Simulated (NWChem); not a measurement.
|  | SMILES | formula | geometry optimised at |
|---|---|---|---|
| A | [CH3][W](=[NH])(=[O])[F] | CH4FNOW | PBE0/def2-SVP |
| B | [OH][Sn][SiH3] | SnSiH4O, singlet | PBE0/def2-SVP |
| C | [CH3][ZrH2][CH3] | C2H8Zr | PBE0/def2-SVP |
| D | [I][Ge]([I])([I])[I] | GeI4 | PBE0/def2-SVP |

Problem. Rank by dipole moment, lowest first, as NWChem gives it at PBE/def2-SVP; def2 core potentials past Kr. Flexible species stand in one conformer each, which need not be the lowest.

Solution. D (0.00 D), B (0.63 D), C (1.41 D), A (1.94 D)
